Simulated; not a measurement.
Geometry optimisation, RKS PBE0-D4/STO-3G.

Input:

```yaml
crystal:
  periodic: [false, false, false]
  atoms:
    - { symbol: B, position_ang: [0.8955, 0.9406, 0.9289] }
    - { symbol: "N", position_ang: [0.2031, -0.3405, 0.4935] }
    - { symbol: C, position_ang: [-1.2828, -0.2551, 0.6289] }
    - { symbol: Si, position_ang: [0.6997, -0.6079, -1.237] }
    - { symbol: H, position_ang: [1.6319, 0.9942, 1.7834] }
    - { symbol: H, position_ang: [0.5469, 2.0161, 0.3859] }
    - { symbol: H, position_ang: [-1.4913, -0.0828, 1.7126] }
    - { symbol: H, position_ang: [-1.6489, 0.5775, 0.0166] }
    - { symbol: H, position_ang: [-1.7116, -1.2043, 0.3872] }
    - { symbol: H, position_ang: [0.0324, -1.8847, -1.6591] }
    - { symbol: H, position_ang: [2.0768, -0.6971, -1.3618] }
    - { symbol: H, position_ang: [0.1252, 0.4888, -2.0453] }
basis:
  gaussian: { orbitals: STO-3G }
hamiltonian:
  xc: pbe0
  dispersion: d4
relax:
  f_tol: 0.02
  max_steps: 40
scf:
  lower_state_search: "off"
output:
  orbitals: {}
```

Launched with:

```bash
$ dft run input.yaml --threads 1 --pin off --max-ram 2048MiB --backend cpu --events-out ev --progress --plain --runs-dir out
```

Question: Where does it end, and by what steps?

Answer: The run converged. The force dipped under the threshold on the way, but the program's further checks kept it going. Limits of this set-up: minimal basis. After 17 steps the energy has fallen by 2.344 eV; H6 moved furthest, 1.81 Å.

| step | energy less start (eV) | largest force component (eV/Å) | accepted |
| --- | --- | --- | --- |
| 0 | 0.0000 | 3.375 | yes |
| 1 | -0.4634 | 1.530 | yes |
| 2 | -0.6988 | 1.041 | yes |
| 3 | -0.9752 | 1.094 | yes |
| 4 | -1.2879 | 0.891 | yes |
| 5 | -1.6082 | 0.653 | yes |
| 6 | -1.8346 | 1.334 | yes |
| 7 | -2.0452 | 0.806 | yes |
| 8 | -2.1855 | 0.602 | yes |
| 9 | -2.2730 | 0.267 | yes |
| 10 | -2.3120 | 0.320 | yes |
| 11 | -2.3363 | 0.178 | yes |
| 12 | -2.3416 | 0.066 | yes |
| 13 | -2.3413 | 0.174 | no |
| 14 | -2.3430 | 0.013 | yes |
| 15 | -2.3436 | 0.077 | yes |
| 16 | -2.3438 | 0.025 | yes |
| 17 | -2.3439 | 0.001 | yes |

```xyz
12
Properties=species:S:1:pos:R:3
B 0.893 0.849 1.105
N 0.097 0.144 0.220
C -1.366 -0.019 0.455
Si 0.700 -0.629 -1.267
H 2.037 0.953 0.881
H 0.418 1.330 2.060
H -1.650 0.488 1.388
H -1.950 0.416 -0.375
H -1.636 -1.087 0.537
H 0.383 -2.038 -1.217
H 2.124 -0.423 -1.351
H 0.026 -0.040 -2.402
```

Whether the end is a true minimum wasn't checked by a vibrational analysis.

The run took 31 s on 1 thread of Arm Neoverse V2, on a shared host, peak memory 0.13 GiB.
